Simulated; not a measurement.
Trial structure: Si6, start arrangement: planar ring.

```xyz
6

Si     2.2281     0.0000     0.0000
Si     1.1141     1.9296     0.0000
Si    -1.1141     1.9296     0.0000
Si    -2.2281     0.0000     0.0000
Si    -1.1141    -1.9296     0.0000
Si     1.1141    -1.9296     0.0000
```
Charge 0, spin multiplicity 1.

The numbers are results of PBE0-D3(BJ)/def2-TZVP, restricted, not measurements.

After 21 energy evaluations the energy has fallen by 116.6 kcal/mol and the atoms rearrange to a network that is three-dimensional, 9 bonds (2 Si with 2 neighbours, 2 Si with 3 neighbours, 2 Si with 4 neighbours). Against the start: Newly counted as bonds: Si2–Si5 (4.46 → 2.37 Å), Si2–Si6 (3.86 → 2.43 Å), Si3–Si5 (3.86 → 2.43 Å). The end point (C2): minimum.

Final geometry:
```xyz
6

Si     2.9651    -0.1149     0.1789
Si     0.9233     0.7440     0.1167
Si    -1.2557     1.6236    -0.2942
Si    -2.9655     0.1164     0.1784
Si    -0.9242    -0.7451     0.1161
Si     1.2568    -1.6240    -0.2960
```

The run left the plane of its flat start without a push: numerical noise or an electronic solution of lower symmetry broke it. The multiplicity was held at 1; other spin states were not compared, and one may lie lower. Bonds are judged by distance (1.2 times the sum of covalent radii, 1.32 for bridging hydrogen, 1.5 where pieces are held stiffly; atoms across a flat four-ring of two O, N, S or halogen bridges, and doubly bridged s-block atoms, are not joined).
